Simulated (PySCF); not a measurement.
HOZn (SMILES [OH][Zn+]), charge +1, singlet, at a GFN2-xTB geometry (such geometries of metal compounds can be far from the true shape). Base run: HF/def2-SVP (PySCF).

PySCF was given this input:
```python
from pyscf import gto, scf

mol = gto.Mole()
mol.atom = '''
    Zn   -0.27093353   -0.14930649   -0.25641287
    O     0.88638751    0.38915537    0.84414032
    H     1.03690579    1.36595177    0.93926352
'''
mol.basis = 'def2-svp'
mol.charge = 1
mol.verbose = 4
mol.build()

mf = scf.RHF(mol)
mf.kernel()
```

Variants of this job, named by their change (open shells are UHF unless marked restricted open-shell):

| change | ΔE vs base (kcal/mol) | <S^2> | SCF cycles |
|---|---|---|---|
| base | 0.000 | 0.000 | 11 |
| charge = 1; multiplicity = 5 | 257.6 | 6.010 | 14 |
| charge = 0; multiplicity = 2; reference = restricted open-shell | -176.0 | 0.750 | 11 |
| charge = 1; multiplicity = 3 | ? | ? | 12 |
| charge = 1; multiplicity = 3; reference = restricted open-shell | ? | 2.000 | 10 |
| charge = 2; multiplicity = 2 | 352.0 | 0.756 | 11 |
| charge = 2; multiplicity = 2; reference = restricted open-shell | 354.7 | 0.750 | 10 |
| charge = 3; multiplicity = 1 | 1067.1 | 0.000 | 10 |
| charge = 0; multiplicity = 2 | -176.6 | 0.754 | 13 |
| reference = unrestricted | 0.000 | 0.000 | 14 |
| charge = 2; multiplicity = 4 | ? | ? | 14 |

Problem. Fill in the missing entries.

Solution. 
- charge = 1; multiplicity = 3, ΔE vs base (kcal/mol): 27.56
- charge = 1; multiplicity = 3, <S^2>: 2.007
- charge = 1; multiplicity = 3; reference = restricted open-shell, ΔE vs base (kcal/mol): 30.65
- charge = 2; multiplicity = 4, ΔE vs base (kcal/mol): 508.9
- charge = 2; multiplicity = 4, <S^2>: 3.763

Open shells are given as the SCF converged; they aren't shown to be the lowest states, and a large step between rows can be another state.

All states are at the same geometry, so the differences are vertical. Another spin state of an ion may lie lower. Anions depend strongly on diffuse functions, and one that lies above the neutral species isn't bound at this level. A row whose <S^2> is well above S(S+1) is a mixture of spin states.
